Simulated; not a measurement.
Values are calculated unless marked as measured or tabulated.
Problem. Ionisation of Md+, [Rn] 5f13 7s1, to Md2+, [Rn] 5f13, under several functionals. Scalar-relativistic Kohn-Sham, spin-polarised, spherical densities, finite nucleus; open shells are filled with parallel spins first (spin-orbit coupling, left out, can overturn this in heavy ions); a radial shooting solver on a logarithmic mesh with Libxc functionals. The NIST Atomic Spectra Database gives 12.4 eV (semi-empirical). Rank these functionals by the error of their Delta-SCF ionisation energy: exchange-only r2SCAN; PBEsol; SOGGA; BP86; LDA (Slater exchange, VWN5 correlation); OLYP; revPBE; r2SCAN; LDA (Slater exchange, Perdew-Zunger correlation).

Solution. From best to worst: OLYP 12.650 eV (+0.250); r2SCAN 12.652 eV (+0.252); exchange-only r2SCAN 12.012 eV (-0.388); SOGGA 12.812 eV (+0.412); revPBE 12.819 eV (+0.419); PBEsol 12.907 eV (+0.507); BP86 13.018 eV (+0.618); LDA (Slater exchange, Perdew-Zunger correlation) 13.211 eV (+0.811); LDA (Slater exchange, VWN5 correlation) 13.222 eV (+0.822). Open shells are spherical and high-spin; term and fine-structure splittings are not resolved. Spin-orbit splitting is averaged out at the scalar-relativistic level.

Cost: 18 timed runs behind this took 0.3 to 0.35 s of wall time each (median 0.34 s), on one thread (processor not recorded).
